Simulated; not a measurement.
C17H28O⁺. Total charge 1; doublet. Geometry PBE-D4/def2-SVP, that of the neutral triplet; atoms count from 1.

```xyz
46

C    -2.743   -0.157    0.510
C    -2.857   -1.228   -1.762
C    -1.449   -2.237    0.060
O    -0.319   -0.101    0.320
C    -0.327   -1.110   -1.912
C     2.338    0.536    3.233
C     3.155   -0.320    0.924
C    -1.620    0.966   -1.463
C     0.843    1.129   -2.001
C     1.521    2.385    1.635
C    -2.765   -1.498   -0.247
C    -1.518    0.645    0.044
C     1.204    1.504    2.794
C    -1.656   -0.382   -2.222
C    -0.277   -1.351   -0.388
C     0.882   -0.302   -2.422
C     2.586   -0.660    2.303
C    -0.461    1.852   -1.960
H    -3.670    0.424    0.319
H    -2.676   -0.327    1.605
H    -3.805   -0.698   -1.999
H    -2.877   -2.190   -2.320
H    -1.361   -2.441    1.148
H    -1.409   -3.214   -0.467
H     2.435    0.268    0.321
H    -0.328   -2.105   -2.409
H     2.079    0.148    4.243
H     3.283    1.113    3.362
H     3.400   -1.241    0.354
H     4.089    0.275    1.008
H    -2.579    1.506   -1.626
H     1.783    1.699   -1.932
H     1.151    2.155    0.626
H     2.257    3.200    1.743
H    -3.632   -2.108    0.083
H    -1.408    1.582    0.629
H     0.304    0.895    2.566
H     0.958    2.135    3.681
H    -1.726   -0.188   -3.316
H     0.695   -1.806   -0.104
H     1.830   -0.783   -2.096
H     0.883   -0.378   -3.542
H     1.631   -1.218    2.180
H     3.281   -1.358    2.821
H    -0.386    2.771   -1.338
H    -0.738    2.215   -2.986
```

Single mean-field runs in def2-TZVP are fitted with def2-universal-jkfit. In the doublet geometry the species has come apart into loosely held pieces.

Problem. Estimate the Mulliken populations of the heavy atoms from the PBE0/def2-TZVP orbitals of the program.

Solution. 
```json
{"atom": "C1", "charge (e)": "-0.29", "spin (α − β)": "0.00"}
{"atom": "C2", "charge (e)": "-0.30", "spin (α − β)": "0.00"}
{"atom": "C3", "charge (e)": "-0.28", "spin (α − β)": "0.00"}
{"atom": "O4", "charge (e)": "-0.29", "spin (α − β)": "-0.03"}
{"atom": "C5", "charge (e)": "-0.11", "spin (α − β)": "0.00"}
{"atom": "C6", "charge (e)": "-0.22", "spin (α − β)": "0.03"}
{"atom": "C7", "charge (e)": "-0.37", "spin (α − β)": "0.00"}
{"atom": "C8", "charge (e)": "-0.10", "spin (α − β)": "0.01"}
{"atom": "C9", "charge (e)": "-0.12", "spin (α − β)": "0.33"}
{"atom": "C10", "charge (e)": "-0.23", "spin (α − β)": "0.82"}
{"atom": "C11", "charge (e)": "0.05", "spin (α − β)": "0.00"}
{"atom": "C12", "charge (e)": "0.01", "spin (α − β)": "-0.01"}
{"atom": "C13", "charge (e)": "-0.15", "spin (α − β)": "-0.07"}
{"atom": "C14", "charge (e)": "-0.02", "spin (α − β)": "0.00"}
{"atom": "C15", "charge (e)": "0.02", "spin (α − β)": "0.00"}
{"atom": "C16", "charge (e)": "-0.18", "spin (α − β)": "-0.03"}
{"atom": "C17", "charge (e)": "-0.18", "spin (α − β)": "0.00"}
{"atom": "C18", "charge (e)": "-0.19", "spin (α − β)": "-0.03"}
```
Mulliken values and Mayer orders depend strongly on the basis.

Problem. Where does the spin sit?

Solution. Summed by element: C 1.04, O -0.03, H -0.01, of 1 unpaired in all. Largest on single atoms: C10 0.82, C9 0.33, C13 -0.07.

Problem. And the Mayer bond orders between bonded heavy atoms (over 0.3)?

Solution. C1–C11 1.00 (1.54 Å); C1–C12 1.03 (1.54 Å); C2–C11 1.01 (1.54 Å); C2–C14 0.98 (1.54 Å); C3–C11 0.99 (1.54 Å); C3–C15 1.02 (1.54 Å); O4–C12 0.93 (1.44 Å); O4–C15 0.93 (1.44 Å); C5–C14 0.99 (1.55 Å); C5–C15 1.00 (1.54 Å); C5–C16 0.96 (1.54 Å); C6–C13 0.95 (1.55 Å); C6–C17 1.02 (1.53 Å); C7–C17 1.00 (1.53 Å); C8–C12 0.99 (1.54 Å); C8–C14 0.98 (1.55 Å); C8–C18 0.95 (1.54 Å); C9–C16 1.09 (1.49 Å); C9–C18 1.08 (1.49 Å); C10–C13 1.07 (1.49 Å).
